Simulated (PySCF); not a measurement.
A PySCF script (with the pyscf-properties extension) for the NMR shieldings of `InChI=1S/C5H15AsSSi/c1-5(2)6(3)8-7-4/h5H,8H2,1-4H3`, on a GFN2-xTB geometry:

```python
import basis_set_exchange as bse
import numpy as np
from pyscf import gto, dft
from pyscf.prop import nmr

atoms = """
C     3.508480   -1.119828   -0.931878
S     3.429527   -0.238382    0.656741
Si    1.604861    0.865413    0.323216
As   -0.066752   -0.555949   -0.474206
C    -0.106300   -1.714599    1.129508
C    -1.587750    0.647670    0.021981
C    -2.904284   -0.107260   -0.119049
C    -1.587646    1.888728   -0.861764
H     4.395903   -1.743494   -0.907849
H     2.619395   -1.740972   -1.054192
H     3.582519   -0.400537   -1.743365
H     1.969203    1.930328   -0.625030
H     1.411975    1.487843    1.635666
H    -0.851424   -2.502297    1.012111
H     0.864364   -2.190380    1.271523
H    -0.344838   -1.138485    2.023327
H    -1.468001    0.956600    1.068051
H    -3.750430    0.528368    0.142609
H    -2.920558   -0.980209    0.534330
H    -3.036451   -0.445490   -1.148118
H    -0.671598    2.464104   -0.723117
H    -1.659888    1.603256   -1.912446
H    -2.435059    2.532556   -0.625047
"""
names = dict.fromkeys(["C", "S", "Si", "As", "H"], "pcSseg-1")
basis = {el: gto.basis.parse(bse.get_basis(n, elements=[el], fmt="nwchem")) for el, n in names.items()}
mol = gto.M(atom=atoms, basis=basis, charge=0, verbose=0)
mf = dft.RKS(mol, xc="PBE0")
mf.grids.level = 2
mf.grids.alignment = dft.numint.BLKSIZE   # the property module wants whole blocks of grid points
mf.conv_tol = 1e-9
mf.kernel()

calc = nmr.RKS(mf)   # GIAO
C = mf.mo_coeff
Co = C[:, mf.mo_occ > 0]
resp = mf.gen_response(singlet=True, hermi=2)
def vind(x):   # induced exchange potential for any number of trial vectors
    d = np.einsum("pi,xij,qj->xpq", C, 2 * x.reshape(-1, C.shape[1], Co.shape[1]), Co, optimize=True)
    return np.einsum("xpq,pi,qj->xij", resp(d - d.transpose(0, 2, 1)), C, Co, optimize=True).ravel()
mo1, _ = nmr.rhf.solve_mo1(calc, with_cphf=vind)
sigma = calc.kernel(mo1)
for i, s in enumerate(sigma):   # ppm
    print("%2d %-2s %9.2f" % (i, mol.atom_pure_symbol(i), np.trace(s) / 3))
```

Question: What are the results?

Answer: 
```
 0 C     171.29
 1 S     722.33
 2 Si    366.03
 3 As   1602.30
 4 C     180.38
 5 C     150.40
 6 C     161.28
 7 C     161.77
 8 H      29.75
 9 H      29.60
10 H      29.75
11 H      26.42
12 H      26.92
13 H      30.44
14 H      30.40
15 H      30.80
16 H      29.72
17 H      30.36
18 H      30.20
19 H      30.67
20 H      30.44
21 H      30.65
22 H      30.42
```

These numbers come from an equivalent density-fitted implementation of the same equations, which agrees with the script to about 0.01 ppm for H and up to a few tenths of a ppm for heavy atoms, so last digits may differ.

Relativistic effects, spin–orbit coupling among them, are left out; they matter for As and for the light atoms bonded to it.

Size and cost of the density-fitted run: 249 basis functions, 71 s wall time on 1 thread of an Arm Neoverse V2, shared host; peak memory 1.1 GiB.
